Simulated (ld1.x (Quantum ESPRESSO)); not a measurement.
## Scattering properties, TM semilocal potential for osmium (Os)

ld1.x (Quantum ESPRESSO) 7.5 input, shortened:

```
&input
   title='Os', zed=76., rel=1, dft='PBESOL', iswitch=3,
   config='[Xe] 4f14 5d7 6s1 6p0'
 /
 &inputp
   pseudotype=1, tm=.true., lloc=2,
   nlcc=.true., new_core_ps=.true.
 /
3
5S  1  0   2.00   0.00  1.15  1.15  0.0
5P  2  1   6.00   0.00  1.85  1.85  0.0
5D  3  2   7.00   0.00  1.65  1.65  0.0
 &test
   configts(1)='5s2 5p6 5d7 6s1 6p0'
 /
```

Occupied shells without a wave of their own: 6s. They enter only through the test configuration that unscreens the potential, and ld1.x also counts them in the model core charge.

The phase is arctan(r·u′/u) with u = r·R(r), unwrapped; energies in Ry, scanned from -9 to 5 Ry. A pole is an energy at which the radial function vanishes at the test radius. The pseudo phase is shifted by a multiple of π to meet the all-electron one at the reference energy, and phase errors are pseudo minus all-electron; the curves can meet again beyond the range given. Levels narrower than the energy grid can be missing from the lists of poles.

For each channel, where are the poles, and over which energies does the pseudopotential scatter like the atom?

```
channel  radius (bohr)  reference energy (Ry)  poles, all-electron  poles, pseudo  unbroken range about the reference energy with phases within 0.05 rad  phase error 1 Ry above the reference energy (rad)
      s           1.99                  -6.56                -6.36          -6.36                                                             below -0.1                                             -0.000
      p           1.99                  -3.58                -3.04          -3.05                                                              below 0.3                                             -0.004
      d           1.99                  -0.35                 1.40           1.39                                                        the whole range                                             -0.001
```

ld1.x takes every shell without a wave as core, so the model core holds the 6s electrons as well and exchange and correlation see them twice. This cancels in the reference configuration, but the file is broken for other ones, and its errors say nothing about a proper core correction.

Phases in the d channel:

| E (Ry) | all-electron | pseudo |
| --- | --- | --- |
| -9.00 | 1.397 | 1.397 |
| -8.76 | 1.395 | 1.395 |
| -8.52 | 1.392 | 1.392 |
| -8.28 | 1.389 | 1.389 |
| -8.04 | 1.386 | 1.386 |
| -7.80 | 1.383 | 1.383 |
| -7.56 | 1.380 | 1.380 |
| -7.32 | 1.376 | 1.376 |
| -7.08 | 1.373 | 1.373 |
| -6.84 | 1.369 | 1.369 |
| -6.60 | 1.364 | 1.364 |
| -6.36 | 1.360 | 1.360 |
| -6.12 | 1.355 | 1.355 |
| -5.88 | 1.350 | 1.350 |
| -5.64 | 1.344 | 1.344 |
| -5.40 | 1.338 | 1.338 |
| -5.16 | 1.331 | 1.331 |
| -4.92 | 1.324 | 1.324 |
| -4.68 | 1.316 | 1.316 |
| -4.44 | 1.308 | 1.307 |
| -4.20 | 1.298 | 1.298 |
| -3.96 | 1.287 | 1.286 |
| -3.72 | 1.274 | 1.274 |
| -3.48 | 1.260 | 1.260 |
| -3.24 | 1.243 | 1.243 |
| -3.00 | 1.224 | 1.223 |
| -2.76 | 1.200 | 1.200 |
| -2.52 | 1.171 | 1.171 |
| -2.28 | 1.135 | 1.135 |
| -2.04 | 1.088 | 1.088 |
| -1.80 | 1.025 | 1.024 |
| -1.56 | 0.935 | 0.934 |
| -1.32 | 0.800 | 0.799 |
| -1.08 | 0.582 | 0.580 |
| -0.84 | 0.222 | 0.221 |
| -0.60 | -0.280 | -0.281 |
| -0.36 | -0.741 | -0.741 |
| -0.12 | -1.041 | -1.041 |
| 0.12 | -1.223 | -1.224 |
| 0.36 | -1.340 | -1.340 |
| 0.60 | -1.420 | -1.421 |
| 0.84 | -1.479 | -1.479 |
| 1.08 | -1.524 | -1.525 |
| 1.32 | -1.560 | -1.562 |
| 1.56 | -1.591 | -1.593 |
| 1.80 | -1.618 | -1.620 |
| 2.04 | -1.642 | -1.644 |
| 2.28 | -1.664 | -1.666 |
| 2.52 | -1.685 | -1.688 |
| 2.76 | -1.705 | -1.709 |
| 3.00 | -1.725 | -1.729 |
| 3.24 | -1.746 | -1.751 |
| 3.48 | -1.767 | -1.773 |
| 3.72 | -1.789 | -1.797 |
| 3.96 | -1.813 | -1.823 |
| 4.20 | -1.840 | -1.852 |
| 4.44 | -1.871 | -1.885 |
| 4.68 | -1.905 | -1.924 |
| 4.92 | -1.946 | -1.970 |

The run behind this took 1.6 s on one thread (processor not recorded).
